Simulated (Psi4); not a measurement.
Cl3Pb, charge +1, singlet, at a GFN2-xTB geometry of the parent state (such geometries of metal compounds can be far from the true shape) (a state made from the parent by changing its charge) (core potentials on Pb); Psi4 with TPSS/def2-SVP.

Here is a job for Psi4.
```
memory 2 GB

molecule mol {
1 1
  Pb   -0.003618    0.007159    0.424086
  Cl    2.271127   -0.563430   -0.653220
  Cl   -0.648528    2.226126   -0.725219
  Cl   -1.605147   -1.697227   -0.667150
}

set basis def2-svp
set reference rks

energy('tpss')
print_variables()
```

Problem. Write the output that Psi4 gives for this input, abridged.

Solution. 
```
   => Loading Basis Set <=

    Name: DEF2-SVP
    Role: ORBITAL
    Keyword: BASIS

    !!!  WARNING: ECP capability is in beta. Please check occupations closely.  !!!

         ---------------------------------------------------------
                                   SCF
               by Justin Turney, Rob Parrish, Andy Simmonett
                          and Daniel G. A. Smith
                              RKS Reference
         ---------------------------------------------------------

  ==> Geometry <==

    Molecular point group: c1
    Full point group: C1

    Geometry (in Angstrom), charge = 1, multiplicity = 1:

       Center              X                  Y                   Z               Mass
    ------------   -----------------  -----------------  -----------------  -----------------
         PB          -0.003163571296     0.006259637574     0.370813450686   207.976652500000
         CL           2.271581428704    -0.564329362426    -0.706492549314    34.968852682000
         CL          -0.648073571296     2.225226637574    -0.778491549314    34.968852682000
         CL          -1.604692571296    -1.698126362426    -0.720422549314    34.968852682000

  Running in c1 symmetry.

  Rotational constants: A =      0.04550  B =      0.04550  C =      0.02955 [cm^-1]
  Rotational constants: A =   1363.99551  B =   1363.99536  C =    886.03351 [MHz]
  Nuclear repulsion =  343.657320706809287

  Charge       = 1
  Multiplicity = 1
  Electrons    = 72
  Nalpha       = 36
  Nbeta        = 36

  ==> Algorithm <==

  SCF Algorithm Type is DF.
  DIIS enabled.
  MOM disabled.
  Fractional occupation disabled.
  Guess Type is SAD.
  Energy threshold   = 1.00e-06
  Density threshold  = 1.00e-06
  Integral threshold = 1.00e-12

  ==> Primary Basis <==

  Basis Set: DEF2-SVP
    Blend: DEF2-SVP
    Number of shells: 34
    Number of basis functions: 80
    Number of Cartesian functions: 85
    Spherical Harmonics?: true
    Max angular momentum: 2

  Core potential: DEF2-SVP
    Number of shells: 4
    Number of ECP primitives: 18
    Number of ECP core electrons: 60
    Max angular momentum: 3

  ==> DFT Potential <==

   => LibXC <=

    Version 7.1.2
    S. Lehtola, C. Steigemann, M. J. T. Oliveira, and M. A. L. Marques,  SoftwareX 7, 1–5 (2018) (10.1016/j.softx.2017.11.002)

   => Composite Functional: TPSS <=

    TPSS Meta-GGA XC Functional

    J. Tao, et al., Phys. Rev. Lett., 91, 146401, 2003

    Deriv               =              1
    GGA                 =           TRUE
    Meta                =           TRUE

    Exchange Hybrid     =          FALSE
    MP2 Hybrid          =          FALSE

   => Exchange Functionals <=

    1.0000   XC_MGGA_X_TPSS

   => Correlation Functionals <=

    1.0000   XC_MGGA_C_TPSS

   => LibXC Density Thresholds  <==

    XC_MGGA_C_TPSS:  1.00E-15
    XC_MGGA_X_TPSS:  1.00E-15

   => Molecular Quadrature <=

    Radial Scheme          =       TREUTLER
    Pruning Scheme         =           NONE
    Nuclear Scheme         =       TREUTLER

    Blocking Scheme        =         OCTREE
    BS radius alpha        =              1
    Pruning alpha          =              1
    Radial Points          =             75
    Spherical Points       =            302
    Total Points           =          84681
    Total Blocks           =            761
    Max Points             =            256
    Max Functions          =             73
    Weights Tolerance      =       1.00E-15

   => Loading Basis Set <=

    Name: (DEF2-SVP AUX)
    Role: JKFIT
    Keyword: DF_BASIS_SCF

  ==> Integral Setup <==

  SCF_SUBTYPE=INCORE selected. In-core MEM_DF algorithm will be used.
  Using in-core AOs.

  ==> MemDFJK: Density-Fitted J/K Matrices <==

    J tasked:                   Yes
    K tasked:                    No
    wK tasked:                   No
    Algorithm:                 Core
    Schwarz Cutoff:           1E-12
    Mask sparsity (%):       8.7500
    Fitting Condition:        1E-10

   => Auxiliary Basis Set <=

  Basis Set: (DEF2-SVP AUX)
    Blend: DEF2-UNIVERSAL-JKFIT
    Number of shells: 167
    Number of basis functions: 635
    Number of Cartesian functions: 826
    Spherical Harmonics?: true
    Max angular momentum: 6

  Minimum eigenvalue in the overlap matrix is 2.9478214890E-02.
  Reciprocal condition number of the overlap matrix is 9.3965844495E-03.
    Using symmetric orthogonalization.

  ==> Pre-Iterations <==

  SCF Guess: Superposition of Atomic Densities via on-the-fly atomic UHF (no occupation information).

   -------------------------
    Irrep   Nso     Nmo
   -------------------------
     A         80      80
   -------------------------
    Total      80      80
   -------------------------

  ==> Iterations <==

                           Total Energy        Delta E     RMS |[F,P]|

   @DF-RKS iter SAD: -1571.73082042583155   -1.57173e+03   0.00000e+00
   @DF-RKS iter   1: -1572.72658930720809   -9.95769e-01   3.26789e-03 DIIS/ADIIS
   @DF-RKS iter   2: -1572.66255467941983    6.40346e-02   4.26693e-03 DIIS/ADIIS
   @DF-RKS iter   3: -1572.18725818688290    4.75296e-01   8.00034e-03 DIIS/ADIIS
   @DF-RKS iter   4: -1572.19806462981001   -1.08064e-02   7.42346e-03 DIIS/ADIIS
   @DF-RKS iter   5: -1572.74719795998794   -5.49133e-01   1.39418e-03 DIIS/ADIIS
   @DF-RKS iter   6: -1572.69684949676184    5.03485e-02   3.06264e-03 DIIS/ADIIS
   @DF-RKS iter   7: -1572.75952279788885   -6.26733e-02   2.31135e-04 DIIS/ADIIS
   @DF-RKS iter   8: -1572.75849150628233    1.03129e-03   3.21814e-04 DIIS/ADIIS
   @DF-RKS iter   9: -1572.76013315954810   -1.64165e-03   9.88567e-05 DIIS
   @DF-RKS iter  10: -1572.76022366304210   -9.05035e-05   2.71758e-05 DIIS
   @DF-RKS iter  11: -1572.76022769889096   -4.03585e-06   1.97878e-05 DIIS
   @DF-RKS iter  12: -1572.76023008476454   -2.38587e-06   1.07104e-05 DIIS
   @DF-RKS iter  13: -1572.76022984216843    2.42596e-07   8.50652e-06 DIIS
   @DF-RKS iter  14: -1572.76023109723769   -1.25507e-06   1.83124e-06 DIIS
   @DF-RKS iter  15: -1572.76023113230394   -3.50663e-08   4.34432e-07 DIIS
  Energy and wave function converged.

  ==> Post-Iterations <==

   Electrons on quadrature grid:
      Ntotal   =   72.0000074250 ; deviation = 7.425e-06

    Orbital Energies [Eh]
    ---------------------

    Doubly Occupied:

       1A   -101.200860     2A   -101.200827     3A   -101.200822
       4A     -9.470781     5A     -9.470758     6A     -9.470751
       7A     -7.259848     8A     -7.259839     9A     -7.259821
      10A     -7.247296    11A     -7.247284    12A     -7.247278
      13A     -7.245959    14A     -7.245947    15A     -7.245941
      16A     -5.643870    17A     -3.511900    18A     -3.509204
      19A     -3.509203    20A     -1.080871    21A     -1.080867
      22A     -1.076527    23A     -1.073996    24A     -1.073994
      25A     -0.964202    26A     -0.946977    27A     -0.946971
      28A     -0.722170    29A     -0.549999    30A     -0.549998
      31A     -0.509882    32A     -0.495228    33A     -0.495217
      34A     -0.488604    35A     -0.488597    36A     -0.484860

    Virtual:

      37A     -0.480419    38A     -0.295334    39A     -0.273121
      40A     -0.273117    41A     -0.027636    42A     -0.012757
      43A     -0.012747    44A      0.008392    45A      0.045290
      46A      0.045301    47A      0.066943    48A      0.171490
      49A      0.171504    50A      0.362970    51A      0.362976
      52A      0.409342    53A      0.501122    54A      0.507619
      55A      0.507637    56A      0.517127    57A      0.521150
      58A      0.524179    59A      0.524228    60A      0.526358
      61A      0.526389    62A      0.526698    63A      0.548860
      64A      0.555038    65A      0.555076    66A      0.590962
      67A      0.590969    68A      0.667167    69A      0.687035
      70A      0.687047    71A      0.750823    72A      0.750832
      73A      0.753024    74A      0.944953    75A      0.952473
      76A      0.952483    77A     19.703939    78A     19.943144
      79A     19.943149    80A     55.776625

    Final Occupation by Irrep:
              A
    DOCC [    36 ]
    NA   [    36 ]
    NB   [    36 ]

  @DF-RKS Final Energy: -1572.76023113230394

   => Energetics <=

    Nuclear Repulsion Energy =            343.6573207068092870
    One-Electron Energy =               -2911.5753520261723679
    Two-Electron Energy =                1095.5647449054285971
    DFT Exchange-Correlation Energy =    -100.4069447183696155
    Empirical Dispersion Energy =           0.0000000000000000
    VV10 Nonlocal Energy =                  0.0000000000000000
    Total Energy =                      -1572.7602311323039430

Computation Completed

Properties will be evaluated at   0.000000,   0.000000,   0.000000 [a0]

Properties computed using the SCF density matrix

 Multipole Moments:

 ------------------------------------------------------------------------------------
     Multipole            Electronic (a.u.)      Nuclear  (a.u.)        Total (a.u.)
 ------------------------------------------------------------------------------------

 L = 1.  Multiply by 2.5417464519 to convert [e a0] to [Debye]
 Dipole X            :         -0.4789356            0.4729253           -0.0060103
 Dipole Y            :          0.9475089           -0.9357592            0.0117497
 Dipole Z            :         56.1130949          -55.4332585            0.6798364
 Magnitude           :                                                    0.6799645

 ------------------------------------------------------------------------------------

  Variable Map:
  ----------------------------------------------------------------------------
  "CURRENT ENERGY"              =>   -1572.760231132304
  "CURRENT REFERENCE ENERGY"    =>   -1572.760231132304
  "DD SOLVATION ENERGY"         =>       0.000000000000
  "DFT FUNCTIONAL TOTAL ENERGY" =>   -1572.760231132304
  "DFT TOTAL ENERGY"            =>   -1572.760231132304
  "DFT VV10 ENERGY"             =>       0.000000000000
  "DFT XC ENERGY"               =>    -100.406944718370
  "GRID ELECTRONS ALPHA"        =>      36.000003712506
  "GRID ELECTRONS BETA"         =>      36.000003712506
  "GRID ELECTRONS TOTAL"        =>      72.000007425012
  "NUCLEAR REPULSION ENERGY"    =>     343.657320706809
  "ONE-ELECTRON ENERGY"         =>   -2911.575352026172
  "PCM POLARIZATION ENERGY"     =>       0.000000000000
  "PE ENERGY"                   =>       0.000000000000
  "SCF ITERATION ENERGY"        =>   -1572.760231132304
  "SCF ITERATIONS"              =>      15.000000000000
  "SCF TOTAL ENERGY"            =>   -1572.760231132304
  "TWO-ELECTRON ENERGY"         =>    1095.564744905429
  "XC GRID RADIAL POINTS"       =>      75.000000000000
  "XC GRID SPHERICAL POINTS"    =>     302.000000000000
  "XC GRID TOTAL POINTS"        =>   84681.000000000000

  Array Variable Map:
  ----------------------------------------------------------------------------
  "CURRENT DIPOLE"              =>      -0.006010313001 ... 0.679836440687 1 by 3
  "SCF DIPOLE"                  =>      -0.006010313001 ... 0.679836440687 1 by 3
  "SCF TOTAL ENERGIES"          =>   -1571.730820425832 ... -1572.760231132304 1 by 16
```
